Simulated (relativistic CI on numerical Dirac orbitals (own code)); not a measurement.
**Fr⁴³⁺: sensitivity of the levels to the model**

Base calculation: Dirac-Coulomb-Breit CI, separate exchange-only KLI orbitals for each configuration, model QED (radiative potential, 1s self-energy scaled to tabulated hydrogen-like ionisation energies), unscaled Slater integrals.

Configuration list (outside the closed core [Ar] 3d10): 4s²4p⁶4d⁸, 4s²4p⁶4d⁷4f, 4s²4p⁵4d⁹, 4s4p⁶4d⁹, 4s²4p⁵4d⁸4f, 4s4p⁶4d⁸4f, 4s²4p⁶4d⁷5s, 4s²4p⁶4d⁶4f5s, 4s²4p⁶4d⁷5p, 4s²4p⁵4d⁸5s, 4s²4p⁶4d⁷5f, 4p⁶4d⁹4f, 4s²4p⁶4d⁶5s5p, 4s4p⁶4d⁷4f5s, 4s²4p⁵4d⁸5d, 4s²4p⁶4d⁷6p, 4s4p⁶4d⁸5p, 4s²4p⁶4d⁷6f, 4s²4p⁵4d⁸5g, 4p⁶4d⁹5p, 4s²4p⁵4d⁸6s, 4p⁶4d⁸4f5s, 4s²4p⁶4d⁷7p, 4p⁶4d¹⁰, 4p⁵4d¹⁰4f, 4p⁶4d⁹5s, 4p⁵4d¹⁰5s, 4p⁵4d⁹4f5s. Double excitations out of closed p, d and f shells are left out; levels of such configurations are missing from the list, as are those of other unlisted configurations, and high levels can miss mixing partners. These lack a partner that the ground configuration has and come out too high: 4s²4p⁵4d⁸5d, 4s²4p⁵4d⁸5g, 4s²4p⁵4d⁸6s.

Variants: (1) P86 correlation estimate; (2) non-relativistic limit. Shifts of the energy above 4s²4p⁶4d⁸ ³F4, in cm⁻¹, for the lowest level and the first level of each name with at least 55 % of one term (blank where a level changes its place among those of its configuration and J or its character, or is not in the variant):

```json
{"Level": "4s²4p⁶4d⁸ ³F4", "Base": "0", "Δ(1)": "0", "Δ(2)": "0"}
{"Level": "4s²4p⁶4d⁸ ³F3", "Base": "320399", "Δ(1)": "-2", "Δ(2)": "-320399"}
{"Level": "4s²4p⁶4d⁸ ³P1", "Base": "378885", "Δ(1)": "-2", "Δ(2)": "-321675"}
{"Level": "4s²4p⁶4d⁸ ¹G4", "Base": "381761", "Δ(1)": "-1", "Δ(2)": "-307078"}
{"Level": "4s²4p⁶4d⁸ ³F2", "Base": "671844", "Δ(1)": "-3", "Δ(2)": ""}
{"Level": "4s²4p⁶4d⁷4f ³D°1", "Base": "2100599", "Δ(1)": "+1198", "Δ(2)": ""}
{"Level": "4s²4p⁵4d⁹ ³F°4", "Base": "2102589", "Δ(1)": "+1571", "Δ(2)": "-396810"}
{"Level": "4s²4p⁶4d⁷4f ³P°0", "Base": "2150785", "Δ(1)": "+1169", "Δ(2)": ""}
{"Level": "4s²4p⁶4d⁷4f ⁵I°8", "Base": "2167003", "Δ(1)": "+1171", "Δ(2)": "-117337"}
{"Level": "4s²4p⁶4d⁷4f ⁵D°0", "Base": "2390295", "Δ(1)": "+1220", "Δ(2)": ""}
```

At this charge energies of transitions that change n are usually good to better than 1 %, and those within a shell (Δn = 0) to a few per cent.

Ionisation energy from the two ground configurations alone: base 2247.19 eV; P86 correlation estimate 2249.43 eV. The NIST ASD value (theoretical) is 2247 eV.

LS names give the leading component of a level, which can be under half, so a name can repeat, a term be missing and a line seem to break the LS rules.

Timing: 3 timed runs behind this took 2.7 to 4.2 s of wall time each, on one thread of Intel Xeon 6975P-C (Granite Rapids). The hosts were shared with other jobs.
